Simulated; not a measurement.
The numbers below are computed, except where a source is named.
Cd0.5+, 47.5 electrons, occupied as [Kr] 4d10 5s(up 1, down 0.5) (fractional occupations, a model configuration).

Code: a radial shooting solver on a logarithmic mesh with Libxc functionals. Model: scalar-relativistic Kohn-Sham, SCAN, spin-polarised, spherical densities, finite nucleus; meta-GGA in the generalised Kohn-Sham scheme; Fermi nuclear charge, rms radius 4.6087 fm.

Energy parts (hartree):
| part | energy |
|---|---|
| total | -5595.55611 |
| kinetic | 5822.62698 |
| electron-nucleus | -13521.24769 |
| Hartree | 2258.22488 |
| exchange-correlation | -155.16027 |

Orbitals (lengths in bohr, moments of r in powers of bohr; <r^-3> diverges for s and p1/2):
orbital  occ.  eigenvalue (hartree)  <r^-3>      <r>
1s up       1             -976.7975       -  0.03040
1s down     1             -976.7969       -  0.03040
2s down     1             -145.7255       -   0.1316
2s up       1             -145.7254       -   0.1316
2p up       3             -130.6425    4069   0.1149
2p down     3             -130.6424    4069   0.1149
3s up       1             -27.52306       -   0.3574
3s down     1             -27.52278       -   0.3574
3p up       3             -22.53022   738.5   0.3565
3p down     3             -22.52987   738.5   0.3565
3d up       5             -14.75126   100.7   0.3347
3d down     5             -14.75104   100.7   0.3347
4s down     1              -4.16730       -   0.8816
4s up       1              -4.16676       -   0.8814
4p down     3              -2.69713   122.8   0.9613
4p up       3              -2.69635   122.9   0.9617
4d up       5              -0.60309   10.23    1.286
4d down     5              -0.59861   10.37    1.273
5s up       1              -0.36011       -    2.710
5s down   0.5              -0.32697       -    2.758

The highest occupied level is 5s down at -8.897 eV. The density falls to 0.001 e/bohr^3 at r = 4.10 bohr. The electron density at the nucleus is 1.636e+05 e/bohr^3 (large components only).

The calculation behind this took 0.4 s on one thread (processor not recorded).
